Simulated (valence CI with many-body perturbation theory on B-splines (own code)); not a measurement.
## E1 line list for Fl CI

Method: relativistic CI+MBPT: four valence electrons over a frozen Dirac-Fock core [Ne], radial functions for each j: 11 s, 11 p, 10 d, 8 f, 5 g, 2 h, with the one-electron correlation potential Σ1, the two-electron term Σ2, the three-electron term Σ3, Breit, model QED; selected CI, second order for the rest, scaled by the run's own slope (own B-spline code, finite nucleus).

The last digits are not significant, and no measured levels were compared; by estimate large intervals hold to a few tenths of a per cent, small ones and those within an open d or f shell to about a per cent. Among the levels kept, up to 1000 cm⁻¹ of a level comes from second order outside the variational space, and about a tenth of that is noise between levels of different J, which matters for small intervals. The start configuration was taken from a lighter ion of the sequence.

Lines 1 to 50 of 543 in falling wavelength, among levels below 846.75 Ry, chosen from the strongest by gf and those to the six lowest levels. Wavelengths and rates use the calculated energies. Electric multipoles are in the length gauge, E1 and E2 with the static RPA response of the core. Weak lines are less certain than strong ones. Lines between different terms over intervals too small for the method are left out, as are lines whose strength nearly cancels. The highest levels of a list are the least certain.

Levels are named by their leading jj configuration (3d3/2^4 stands for four electrons in 3d with j = 3/2), which in mixed levels can hold well under half, so a name can repeat and another be missing. Letters in brackets count levels of one name in rising energy.

| λ vac (nm) | Upper | Lower | A (s⁻¹) | S (a.u.) |
| --- | --- | --- | --- | --- |
| 4.005 | (3s 3p1/2 3p3/2 3d5/2) J=5 | (3s^2 3p3/2 3d5/2) J=4 | 4.72e+10 | 1.65e-02 |
| 3.985 | (3s 3p1/2 3d5/2^2) J=5 | (3s^2 3d5/2^2) J=4 | 5.91e+10 | 2.03e-02 |
| 3.869 | (3s 3p1/2^2 3p3/2) J=2 | (3s^2 3p1/2 3p3/2) J=2 | 3.28e+10 | 4.69e-03 |
| 3.721 | (3s 3p1/2^2 3p3/2) J=2 | (3s^2 3p1/2 3p3/2) J=1 | 4.52e+10 | 5.74e-03 |
| 3.611 | (3s 3p1/2^2 3d3/2) J=1 | (3s^2 3p1/2 3d3/2) J=2 | 8.72e+10 | 6.08e-03 |
| 3.582 | (3s^2 3p1/2 4f5/2) J=3 | (3s^2 3p1/2 4d3/2) J=2 | 4.06e+11 | 6.44e-02 |
| 3.557 | (3p1/2^2 3d5/2^2) J=4 | (3s 3p1/2 3d5/2^2) J=3 [b] | 9.17e+10 | 1.83e-02 |
| 3.532 | (3p1/2^2 3d5/2^2) J=4 | (3s 3p1/2 3d5/2^2) J=4 [b] | 7.91e+10 | 1.55e-02 |
| 3.506 | (3s 3p1/2^2 3d3/2) J=1 | (3s 3p1/2^2 3p3/2) J=1 | 3.88e+10 | 2.48e-03 |
| 3.465 | (3s 3p1/2^2 3d3/2) J=2 | (3s^2 3p1/2 3d3/2) J=2 | 7.68e+10 | 7.89e-03 |
| 3.465 | (3s^2 3p1/2 4f5/2) J=2 | (3s^2 3p1/2 4d3/2) J=1 | 4.78e+11 | 4.91e-02 |
| 3.464 | (3s 3p1/2^2 3p3/2) J=1 | (3s^2 3p1/2 3p3/2) J=2 | 9.86e+10 | 6.07e-03 |
| 3.368 | (3s 3p1/2^2 3d3/2) J=2 | (3s 3p1/2^2 3p3/2) J=1 | 2.70e+10 | 2.54e-03 |
| 3.367 | (3s^2 3p1/2 3d3/2) J=2 | (3s^2 3p1/2 3p3/2) J=2 | 3.25e+10 | 3.06e-03 |
| 3.345 | (3s 3p1/2^2 3p3/2) J=1 | (3s^2 3p1/2 3p3/2) J=1 | 4.15e+10 | 2.30e-03 |
| 3.298 | (3p1/2^2 3d5/2^2) J=2 | (3s 3p1/2 3d5/2^2) J=3 [a] | 1.69e+11 | 1.49e-02 |
| 3.298 | (3p1/2^2 3d3/2 3d5/2) J=4 | (3s 3p1/2 3d3/2 3d5/2) J=4 [b] | 7.38e+10 | 1.18e-02 |
| 3.295 | (3p1/2 3p3/2^2 3d3/2) J=3 [b] | (3s 3p3/2^2 3d3/2) J=4 | 1.29e+11 | 1.60e-02 |
| 3.276 | (3p1/2^2 3p3/2 3d5/2) J=2 | (3s 3p1/2 3p3/2 3d5/2) J=3 [b] | 1.41e+11 | 1.22e-02 |
| 3.273 | (3p1/2 3p3/2 3d3/2^2) J=3 [b] | (3s 3p3/2 3d3/2^2) J=4 | 1.10e+11 | 1.33e-02 |
| 3.266 | (3p1/2^2 3d3/2^2) J=2 | (3s 3p1/2 3d3/2^2) J=3 | 1.71e+11 | 1.47e-02 |
| 3.257 | (3p1/2^2 3p3/2 3d5/2) J=4 | (3s 3p1/2 3p3/2 3d5/2) J=5 | 7.73e+10 | 1.19e-02 |
| 3.257 | (3p1/2^2 3p3/2^2) J=2 | (3s 3p1/2 3p3/2^2) J=3 | 1.66e+11 | 1.41e-02 |
| 3.255 | (3s 3p1/2 3d3/2^2) J=3 | (3s 3p1/2 3p3/2 3d3/2) J=4 | 1.23e+11 | 1.46e-02 |
| 3.241 | (3p1/2^2 3d5/2^2) J=4 | (3s 3p1/2 3d5/2^2) J=5 | 1.58e+11 | 2.39e-02 |
| 3.230 | (3p1/2^2 3d3/2 3d5/2) J=4 | (3s 3p1/2 3d3/2 3d5/2) J=5 | 1.59e+11 | 2.38e-02 |
| 3.180 | (3p1/2^2 3d3/2 3d5/2) J=3 | (3s 3p1/2 3d3/2 3d5/2) J=4 [a] | 1.55e+11 | 1.73e-02 |
| 3.170 | (3s 3p1/2^2 3d3/2) J=1 | (3s 3p1/2^2 3p3/2) J=2 | 1.81e+10 | 8.54e-04 |
| 3.120 | (3s 3p1/2 3d3/2 3d5/2) J=4 [a] | (3s 3p1/2 3p3/2 3d5/2) J=5 | 8.07e+10 | 1.09e-02 |
| 3.057 | (3s 3p1/2^2 3d3/2) J=2 | (3s 3p1/2^2 3p3/2) J=2 | 2.07e+10 | 1.46e-03 |
| 3.050 | (3s^2 3p1/2 4d5/2) J=3 | (3s^2 3p1/2 4p3/2) J=2 | 1.07e+12 | 1.05e-01 |
| 3.018 | (3s^2 3p1/2 4d5/2) J=2 | (3s^2 3p1/2 4p3/2) J=2 | 1.59e+11 | 1.08e-02 |
| 3.011 | (3s^2 3p1/2 4d5/2) J=2 | (3s^2 3p1/2 4p3/2) J=1 | 1.12e+12 | 7.51e-02 |
| 2.668 | (3s^2 3p1/2 3d3/2) J=1 | (3s^2 3p1/2 3p3/2) J=2 | 2.29e+10 | 6.43e-04 |
| 2.597 | (3s^2 3p1/2 3d3/2) J=1 | (3s^2 3p1/2 3p3/2) J=1 | 4.66e+09 | 1.21e-04 |
| 1.379 | (3p1/2^2 3d5/2^2) J=4 | (3s 3p1/2 3d3/2 3d5/2) J=3 [d] | 4.61e+11 | 5.38e-03 |
| 1.365 | (3s 3p1/2 3d5/2^2) J=4 [b] | (3s^2 3d3/2 3d5/2) J=3 | 8.98e+11 | 1.01e-02 |
| 1.342 | (3s 3p1/2 3d3/2 3d5/2) J=3 [d] | (3s^2 3d3/2^2) J=2 | 1.04e+12 | 8.65e-03 |
| 1.329 | (3p1/2^2 3d5/2^2) J=4 | (3s 3p1/2 3d3/2 3d5/2) J=3 [c] | 5.84e+11 | 6.10e-03 |
| 1.295 | (3s 3p1/2 3d5/2^2) J=3 [b] | (3s 3p1/2 3p3/2 3d5/2) J=2 [d] | 2.25e+12 | 1.69e-02 |
| 1.289 | (3s 3p1/2^2 3d5/2) J=3 | (3s^2 3p1/2 3d3/2) J=2 | 6.42e+10 | 4.76e-04 |
| 1.284 | (3s 3p1/2 3d3/2 3d5/2) J=4 [b] | (3s 3p1/2 3p3/2 3d3/2) J=3 [c] | 8.84e+11 | 8.32e-03 |
| 1.278 | (3s 3p1/2 3d5/2^2) J=3 [a] | (3s 3p1/2 3p3/2 3d5/2) J=2 [c] | 7.37e+11 | 5.32e-03 |
| 1.277 | (3s 3p1/2 3d5/2^2) J=5 | (3s 3p1/2 3p3/2 3d5/2) J=4 [c] | 1.93e+12 | 2.18e-02 |
| 1.274 | (3s 3p1/2 3d3/2 3d5/2) J=3 [b] | (3s 3p1/2 3p3/2 3d3/2) J=3 [b] | 6.91e+11 | 4.94e-03 |
| 1.274 | (3s 3p1/2 3d5/2^2) J=4 [b] | (3s 3p1/2 3p3/2 3d5/2) J=3 [d] | 2.81e+12 | 2.58e-02 |
| 1.271 | (3s 3p1/2 3d5/2^2) J=3 [b] | (3s 3p1/2 3p3/2 3d5/2) J=3 [d] | 1.17e+12 | 8.30e-03 |
| 1.270 | (3s^2 3d5/2^2) J=2 | (3s^2 3p3/2 3d5/2) J=1 | 2.02e+12 | 1.02e-02 |
| 1.269 | (3s 3p3/2^2 3d5/2) J=1 [a] | (3s 3p3/2^3) J=2 | 2.15e+12 | 6.49e-03 |
| 1.269 | (3s 3p1/2 3p3/2 3d5/2) J=2 [b] | (3s 3p1/2 3p3/2^2) J=2 [b] | 1.13e+12 | 5.70e-03 |

The run behind this took 1.9 min of wall time on one thread of Arm Neoverse V2. The host was shared with other jobs.
